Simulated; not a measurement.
Computed with an electronic-structure code on PBE0-D4/def2-TZVP structures; ΔE is electronic, products minus reactants. CBS: MP2 limit from def2 TZ/QZ plus the TZ coupled-cluster correction, frozen cores. Functionals use def2-TZVPP. B3LYP here is the variant with VWN-RPA as its local correlation; programs differ in this. def2 core potentials past Kr. For Sn outer-core shells are correlated without core-valence functions, which leaves a few kJ/mol of doubt a bond.

Reaction (isomerisation): `FC1=[CH][SnH2][CH2]1` → `C#[C][SnH]([CH3])[F]`

| level | ΔE (kcal/mol) | difference from CCSD(T)/CBS |
| --- | --- | --- |
| PBE-D4 | -14.2 | 10.1 |
| r2SCAN-D4 | -17.9 | 6.4 |
| PBE0-D4 | -14.0 | 10.3 |
| B3LYP-D4 | -22.2 | 2.1 |
| ωB97X-V | -19.2 | 5.1 |
| ωB97M-V | -20.4 | 3.9 |
| B2PLYP | -24.8 | -0.5 |
| PBE | -14.8 | 9.5 |
| r2SCAN | -17.9 | 6.4 |
| PBE0 | -14.5 | 9.8 |
| B3LYP | -23.3 | 1.0 |
| HF/def2-TZVPP | -29.8 | -5.5 |
| MP2/def2-TZVPP | -24.6 | -0.3 |
| SCS-MP2/def2-TZVPP | -26.5 | -2.2 |
| CCSD/def2-TZVPP | -23.6 | 0.7 |
| CCSD(T)/def2-TZVPP | -22.6 | 1.7 |
| HF/def2-QZVPP | -30.5 | -6.2 |
| MP2/def2-QZVPP | -25.8 | -1.5 |
| SCS-MP2/def2-QZVPP | -27.8 | -3.5 |
| HF/CBS(def2) | -30.6 | -6.3 |
| MP2/CBS(def2) | -26.3 | -2.0 |
| CCSD/CBS(def2) | -25.3 | -1.0 |
| CCSD(T)/CBS | -24.3 | 0 |

Largest T1 diagnostic among the species: 0.013.

The D4 term adds +1.0 kcal/mol with B3LYP and +0.5 kcal/mol with PBE0; it sums over pairs of atoms, weighted by their polarisabilities, and B3LYP, whose exchange is more repulsive, gets the larger term. In def2-TZVPP, CCSD(T) changes the Hartree–Fock value by +7.2 kcal/mol (the triples alone add +1.0 kcal/mol) and MP2 changes it by +5.2 kcal/mol.

CCSD(T)/CBS has its own doubt, a few kJ/mol and more with outer-core shells, so smaller differences from it don't rank the levels.

Wall-clock times of runs on species here (10 atoms): PBE-D4/def2-TZVPP single point (2 runs), 2 to 2.4 s each; B3LYP-D4/def2-TZVPP single point (2 runs), 3.6 to 4.3 s each; B97M-V/def2-TZVPP single point, 6 s; wB97M-V/def2-TZVPP single point (2 runs), 8 to 11 s each; PBE0-D4/def2-TZVP relaxation (2 runs), 20 s each; CCSD(T)/def2-TZVPP single point (2 runs), 2.7 to 3.2 min each. They ran on 4 threads of Arm Neoverse V2 (where recorded). Some hosts were shared, and the program was a development build.
